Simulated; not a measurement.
Harmonic frequencies (cm⁻¹) at PBE0-D4/def2-TZVP from the program: 170, 210, 254, 372, 386, 494, 676, 821, 929, 1562, 3621, 3714.

Each molecule was computed in one conformer, which needn't be the lowest.

Problem. Which molecule is it?
A. `[AlH2][SeH]`
B. `[OH][Al]([OH])[Br]`
C. `[AlH2][GeH3]`
D. `[NH2][Al]([F])[Cl]`

Solution. D.

Wall times of runs on species here: PBE0-D4/def2-TZVP vibrational analysis (4 runs), 31 to 88 s each. They ran on 2 threads (processor not recorded). Development build of the program.
